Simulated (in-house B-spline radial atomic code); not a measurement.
The outermost shell (largest non-relativistic mean radius) with and without relativity; Dirac values are averaged over j. Computed with a radial B-spline atomic code at the basis-set limit: non-relativistic Hartree-Fock and Dirac-Hartree-Fock, averages of the configuration (point nuclei without relativity, finite nuclei with it).

```tsv
ion	configuration	outermost shell	radius non-relativistic (bohr)	radius Dirac (bohr)	radius change (%)	level non-relativistic (eV)	level Dirac (eV)	spin-orbit splitting (eV)
Be3+	1s1	1s	0.375	0.37489	-0.028402	-217.691	-217.74	-
Mg3+	[He] 2s2 2p5	2s	0.66902	0.66741	-0.24041	-149.658	-150.06	-
Ca3+	[Ne] 3s2 3p5	3p	1.2128	1.2113	-0.12402	-67.993	-68.017	0.44444
Sr3+	[Ar] 3d10 4s2 4p5	?	?	?	?	?	?	?
Ba3+	[Kr] 4d10 5s2 5p5	?	?	?	?	?	?	?
Ra3+	[Xe] 4f14 5d10 6s2 6p5	6p	2.0679	1.994	-3.5711	-43.129	-44.402	6.7238
```

(1) Fill in the row of Sr3+.

(2) Fill in the row of Ba3+.

(3) Which member changes most?

Answers

(1) outermost shell: 4p; radius non-relativistic (bohr): 1.5082; radius Dirac (bohr): 1.4998; radius change (%): -0.56006; level non-relativistic (eV): -56.743; level Dirac (eV): -56.922; spin-orbit splitting (eV): 1.3422.

(2) outermost shell: 5p; radius non-relativistic (bohr): 1.8654; radius Dirac (bohr): 1.8421; radius change (%): -1.2483; level non-relativistic (eV): -47.200; level Dirac (eV): -47.589; spin-orbit splitting (eV): 2.4161.

(3) Radium (Ra3+): its 6p shell contracts by 3.6 %.

Time and hardware: 12 timed runs behind this took 0.01 to 1.9 s of wall time each (median 0.14 s), on one thread (processor not recorded).
